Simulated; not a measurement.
Problem. These are the eigenvalues of the occupied orbitals of an atom or ion with whole-number occupations (eV). Calculated with a radial shooting solver on a logarithmic mesh with Libxc functionals: Dirac Kohn-Sham, relativistic LDA (MacDonald-Vosko exchange, VWN5 correlation), spin-unpolarised, spherical densities, finite nucleus; Fermi nuclear charge, rms radius of each element as measured or else 0.836 A^(1/3) + 0.57 fm.

1s1/2: -159704.2
2s1/2: -31497.48
2p1/2: -30579.43
2p3/2: -23147.27
3s1/2: -8295.193
3p1/2: -7860.801
3p3/2: -6087.588
3d3/2: -5410.751
3d5/2: -5081.747
4s1/2: -2285.949
4p1/2: -2079.183
4p3/2: -1586.691
4d3/2: -1262.953
4d5/2: -1177.748
4f5/2: -748.9520
4f7/2: -724.5003
5s1/2: -560.8362
5p1/2: -472.1502
5p3/2: -338.1053
5d3/2: -208.7307
5d5/2: -189.0711
6s1/2: -99.8735
6p1/2: -71.6646
6p3/2: -49.1164
5f5/2: -42.3985
5f7/2: -39.0523
7s1/2: -20.7352
6d3/2: -19.6541

Which element is it, and in what charge state? The configuration may be excited. Open shells, if any, fill j = l - 1/2 first.

Solution. Z = 105, dubnium, charge +2: Db2+ in [Rn] 5f14 6d2 7s1. The list shows which subshells hold electrons but not how many an open one holds; the 1s level, -5869 hartree, gives Z - s = 108.3 by -(Z - s)^2/2, which with screening and relativity narrows Z to a few neighbours, and the depths of the outer levels then fix element, charge and occupations together.

Time and hardware: the calculation behind this took 0.19 s of wall time on one thread (processor not recorded).
